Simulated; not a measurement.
`CO[SiH](O)S` + NH₃ → `CO[SiH](N)O` + H₂S  (ligand exchange at the Si–S bond)

Gas-phase electronic energies from the program, PBE0-D4/def2-TZVP geometries. CCSD(T)/CBS adds triple-zeta CCSD(T) − MP2 to the extrapolated MP2 energy (def2 sets, frozen cores). This one scheme is used for every species. DFT in def2-TZVPP. B3LYP here is the variant with VWN-RPA as its local correlation; programs differ in this. One conformer a species, not always the lowest.

| level | ΔE (kJ/mol) | difference from CCSD(T)/CBS |
| --- | --- | --- |
| r2SCAN-D4 | -0.4 | 2.6 |
| PBE0-D4 | 2.7 | 5.7 |
| B3LYP-D4 | -3.9 | -0.9 |
| ωB97X-V | -3.8 | -0.8 |
| r2SCAN | -0.8 | 2.2 |
| PBE0 | 0.9 | 3.9 |
| HF/def2-TZVPP | -15.2 | -12.2 |
| CCSD(T)/def2-TZVPP | -5.7 | -2.7 |
| HF/def2-QZVPP | -16.2 | -13.2 |
| CCSD/CBS(def2) | -5.7 | -2.7 |
| CCSD(T)/CBS | -3.0 | 0 |

Largest T1 diagnostic among the species: 0.011.

In def2-TZVPP, CCSD(T) changes the Hartree–Fock value by +9.5 kJ/mol (the triples alone add +2.7 kJ/mol) and MP2 changes it by +12.8 kJ/mol. The D4 term adds +3.2 kJ/mol with B3LYP and +1.8 kJ/mol with PBE0; it sums over pairs of atoms, weighted by their polarisabilities, and B3LYP, whose exchange is more repulsive, gets the larger term.

CCSD(T)/CBS has its own doubt, a few kJ/mol and more with outer-core shells, so smaller differences from it don't rank the levels.

Wall times of runs on species here (3 to 12 atoms): PBE0-D4/def2-TZVPP single point (4 runs), 0.25 to 3.6 s each; CCSD(T)/def2-TZVPP single point (4 runs), 0.3 s to 4.1 min each. They ran on 2 to 4 threads of AMD EPYC 7R13 or Arm Neoverse V1 (where recorded). Some hosts were shared, so the times are rough. The program was a development build.
